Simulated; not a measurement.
Reactions of BGeH9Si2, SMILES `B[SiH2][GeH2][SiH3]`.

Program: an electronic-structure code. Geometries: PBE0-D4/def2-TZVP. ΔE: electronic, gas phase. CBS: MP2 limit from def2 TZ/QZ plus the TZ coupled-cluster correction, frozen cores. This one scheme is used for every species. Functionals use def2-TZVPP. Open shells (•) are unrestricted, without spin–orbit coupling. def2 core potentials past Kr. For Br, Ge, In outer-core shells are correlated without core-valence functions, which leaves a few kJ/mol of doubt a bond. Scalar relativity is left out up to krypton. Each species was taken in one conformer, which may not be the lowest.

```
                                                                                  reaction  PBE-D4 (kJ/mol)  MP2/CBS(def2) (kJ/mol)
                                 `B[SiH2][GeH2][SiH3]` + NH₃ → `B[SiH2]N` + `[SiH3][GeH3]`                9                      -6
                              `B[SiH2][GeH2][SiH3]` + CH₃OH → `B[SiH2]OC` + `[SiH3][GeH3]`              -33                     -53
               `B[SiH2][GeH2][SiH3]` + `OC[SiH2]Cl` → `BOC[SiH2]Cl` + `[SiH3][GeH2][SiH3]`             -150                    -165
`B[SiH2][GeH2][SiH3]` + `[OH][Al]([OH])[Cl]` → `[OH][Al]([Cl])[O][SiH3]` + `B[SiH2][GeH3]`              -60                     -85
                  `B[SiH2][GeH2][SiH3]` + `C[SiH2]F` → `B[SiH2][SiH](C)F` + `[SiH3][GeH3]`               23                      38
          `B[SiH2][GeH2][SiH3]` + `[OH][InH][Br]` → `[SiH3][O][InH][Br]` + `B[SiH2][GeH3]`              -61                     -87
                 `B[SiH2][GeH2][SiH3]` + `BO[SiH2]F` → `BO[SiH2]B` + `F[SiH2][GeH2][SiH3]`               43                      46
                                  `B[SiH2][GeH2][SiH3]` → `[BH2]`• + `[SiH2][GeH2][SiH3]`•              370                     377
                                `B[SiH2][GeH2][SiH3]` + HCl → `[SiH3][GeH2][SiH2]Cl` + BH₃              -81                    -109
                                   `B[SiH2][GeH2][SiH3]` + H₂ → `[SiH3][GeH2][SiH3]` + BH₃               -9                     -26
```

(1) Give the CCSD(T)/CBS values in the same order. (An estimate is asked.)

Largest T1 diagnostic: 0.014, for `[OH][InH][Br]`.

## Answers

(1) Computed: -5, -52, -161, -83, 32, -84, 44, 376, -99, -26 kJ/mol.

Wall-clock times of runs on species here (2 to 13 atoms): PBE-D4/def2-TZVPP single point (25 runs), 0.1 to 3.9 s each on 2 to 4 threads; PBE0-D4/def2-TZVPP single point (25 runs), 0.05 to 5.5 s each on 2 to 4 threads; PBE0-D4/def2-TZVP relaxation (25 runs), 0.15 s to 2 min each on 2 to 4 threads; CCSD(T)/def2-TZVPP single point (25 runs), 0.1 s to 5.8 min each on 2 to 4 threads, plus one NVIDIA H100 GPU for 2 of the runs; PBE0-D4/def2-TZVP vibrational analysis (23 runs), 0.15 s to 4.1 min each on 2 to 4 threads. They ran on various AMD EPYC, Arm Neoverse and Intel Xeon processors (where recorded). Some hosts and some GPUs were shared, and the program was a development build.
